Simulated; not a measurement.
Coupled-cluster diagnostics for NiCl2(CO)2 (NiC₂Cl₂O₂).

Geometry of the triplet (B3LYP-D4/def2-SVP):

```xyz
7

Ni   -0.610   -0.015    0.150
Cl   -1.720    1.268   -1.230
Cl   -0.923   -1.332    1.866
C     0.391   -1.332   -0.922
O     0.832   -2.197   -1.494
C     0.708    1.358    0.659
O     1.322    2.250    0.971
```

Correlated methods freeze 19 core orbitals; core or outer-core shells of Ni are correlated, in sets that lack core-valence functions.

Geometry of the charge 0 singlet (B3LYP-D4/def2-SVP):

```xyz
7

Ni    0.008    0.004   -0.001
Cl    0.988   -1.808   -0.698
Cl   -0.962    1.822    0.695
C    -0.451    0.421   -1.730
O    -0.738    0.675   -2.793
C     0.446   -0.425    1.731
O     0.710   -0.691    2.796
```

Q: Estimate the CCSD(T) correlation energy, the shares of MP2 and (T), T1 and the reference's ⟨S²⟩ for: charge 0, triplet, own geometry in def2-SVP; charge 0, singlet, own geometry in def2-SVP; charge 1, quartet, vertical in def2-SVP; and the rough time on 4 threads of Arm Neoverse V1 on a shared host.

A: 
```
                          state     basis  correlation (eV)  MP2 share (%)  (T) share (%)     T1  ⟨S²⟩ (pure)  wall time                  remarks
charge 0, triplet, own geometry  def2-SVP           -34.241           94.3            3.3  0.028  2.01 (2.00)    1.8 min                        –
charge 0, singlet, own geometry  def2-SVP           -36.687           94.1            4.0  0.037  0.00 (0.00)       22 s  restricted SCF unstable
    charge 1, quartet, vertical  def2-SVP           -34.366           92.9            3.9  0.059  3.77 (3.75)      3 min                 large T1
```
Customary marks for T1 are 0.02 (closed shells), 0.045 (open shells) and about 0.05 (3d metals). T1 exceeds 0.02 in 3 of 3 rows and 0.045 in 1; the higher it lies, the less the single-reference result can be trusted.
